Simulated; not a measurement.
`[SiH3]BCl` + `C[SeH]` → `C[Se]BCl` + SiH₄ at 700 K and 1 bar (cleavage of the B–Si bond).

Program: an electronic-structure code. Geometries: PBE0-D4/def2-TZVP. ΔE: electronic, gas phase. CCSD(T)/CBS adds triple-zeta CCSD(T) − MP2 to the extrapolated MP2 energy (def2 sets, frozen cores). This one scheme is used for every species. For Se outer-core shells are correlated without core-valence functions, which leaves a few kJ/mol of doubt a bond. Scalar relativity is left out up to krypton. Each species was taken in one conformer, which may not be the lowest.

| species | CCSD(T)/CBS energy (Eh) | H − E (kJ/mol) | S (J/(mol·K)) |
| --- | --- | --- | --- |
| `[SiH3]BCl` | -776.06195 | 155.3 | 393.5 |
| `C[SeH]` | -2441.15625 | 157.6 | 325.3 |
| `C[Se]BCl` | -2925.79549 | 198.3 | 427.7 |
| SiH₄ | -291.46306 | 115.5 | 252.9 |

H − E and S are ideal-gas, rigid-rotor, harmonic terms from PBE0-D4/def2-TZVP, for one conformer and one mirror image of each species. 1 Eh = 2625.50 kJ/mol, R = 8.31446 J/(mol·K).

Q: By hand: ΔE, ΔH, ΔS and ΔG.

A: ΔE = (-2925.79549) + (-291.46306) − (-776.06195) − (-2441.15625) = -0.04035 Eh = -105.9 kJ/mol. Δ(H − E) = 198.3 + 115.5 − 155.3 − 157.6 = 0.9, so ΔH = -105.0 kJ/mol. ΔS = 427.7 + 252.9 − 393.5 − 325.3 = -38.2 J/(mol·K). ΔG = -105.0 − 700 × (-38.2)/1000 = -78.3 kJ/mol.

Q: By hand: the equilibrium constant, and the temperature at which ΔG would vanish if ΔH and ΔS stayed fixed.

A: log₁₀ K = −ΔG/(RT ln 10) = 5.8. ΔG = 0 at ΔH/ΔS = 2749 K, far beyond where these terms or the molecules hold.

ΔH outweighs TΔS. A doubt of 5 kJ/mol in ΔE shifts log₁₀ K by 0.4 here. Other conformers and mirror images would add mixing entropy, several J/(mol·K) or more a flexible species. Modes under 60 cm⁻¹, often nearly free rotors, make the harmonic entropy too high. These are equilibria of isolated gas molecules and say nothing of rates. Largest T1 diagnostic: 0.014 (customary marks: 0.02 for closed shells, 0.045 for open ones).

Wall-clock times of runs on species here (5 to 8 atoms): PBE0-D4/def2-TZVP relaxation (4 runs), 2 to 76 s each; PBE0-D4/def2-TZVP vibrational analysis (4 runs), 9 to 91 s each. They ran on 2 to 4 threads of AMD EPYC 7R13 or Arm Neoverse V1 (where recorded). Some hosts were shared, so the times are rough. The program was a development build.
